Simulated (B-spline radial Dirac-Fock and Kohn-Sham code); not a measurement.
**Binding energies of Md³¹⁺**

System: the Md³¹⁺ ion, [Xe] 4f14 5d2; nuclear rms radius 5.8921 fm (A = 258).

Calculated with a B-spline atomic structure program, using multi-electron Dirac-Fock with separately optimised hole states, Breit and Lamb-shift corrections added in first order. The model has no electron correlation. Energies are counted from the vacuum level.

All terms are in eV, carry their sign (relaxation lowers the binding energy) and add up to the binding energy; ⟨r⟩ is the mean radius of the orbital in the initial state.

```csv
subshell,−ε (Koopmans),relaxation,Breit,QED,binding energy,⟨r⟩ (bohr)
K (1s),147600.9,-98.56,-669.73,-358.94,146473.7,0.012
L1 (2s),29552.9,-52.76,-87.90,-63.32,29348.9,0.049
L2 (2p1/2),28603.3,-59.34,-145.44,-8.20,28390.3,0.039
L3 (2p3/2),22438.5,-51.12,-71.35,-8.96,22307.0,0.050
M1 (3s),8443.2,-24.78,-18.47,-14.83,8385.1,0.127
M2 (3p1/2),8008.5,-26.57,-30.66,-2.38,7948.9,0.119
M3 (3p3/2),6537.7,-22.33,-14.22,-2.52,6498.6,0.139
M4 (3d3/2),5869.2,-26.18,-13.25,0.94,5830.8,0.120
M5 (3d5/2),5590.6,-24.84,-8.92,0.28,5557.1,0.125
N1 (4s),2954.0,-7.05,-4.85,-4.12,2938.0,0.273
N2 (4p1/2),2750.3,-7.32,-7.99,-0.57,2734.4,0.270
N3 (4p3/2),2339.3,-5.55,-3.34,-0.64,2329.8,0.306
N4 (4d3/2),2019.4,-6.06,-2.77,0.29,2010.9,0.300
N5 (4d5/2),1945.8,-5.58,-1.66,0.12,1938.7,0.310
N6 (4f5/2),1528.5,-6.64,-0.65,0.30,1521.6,0.290
N7 (4f7/2),1508.0,-6.36,-0.14,0.22,1501.7,0.295
O1 (5s),1313.3,-0.96,-1.54,-1.26,1309.5,0.531
O2 (5p1/2),1218.3,-1.00,-2.39,-0.16,1214.8,0.540
O3 (5p3/2),1092.2,-0.72,-1.00,-0.19,1090.3,0.598
"O4,5 (5d)",945.7,-0.61,-0.57,0.06,944.6,0.636
```

For the deepest level, K (1s), the Breit terms make up -0.457 % of the binding energy, QED -0.245 % and orbital relaxation -0.067 %.

Spin-orbit splittings: 2p 6083.2 eV, 3p 1450.3 eV, 3d 273.6 eV, 4p 404.6 eV, 4d 72.16 eV, 4f 19.86 eV, 5p 124.5 eV.

Going to the tabulated ground configuration of the next ion removes an electron from O4,5 (5d), computed at 944.6 eV. NIST lists 958 ± 4 eV as the ionisation energy of this species (theoretical), +13.45 eV from the computed value. Where a p, d or f shell is open in either ion the computed value averages over both j values and all terms, while the table refers to the lowest levels; that difference holds spin-orbit splitting (largest in heavy or highly charged ions), term energies where several electrons share open shells, and correlation, and it can reach 10 % or more.
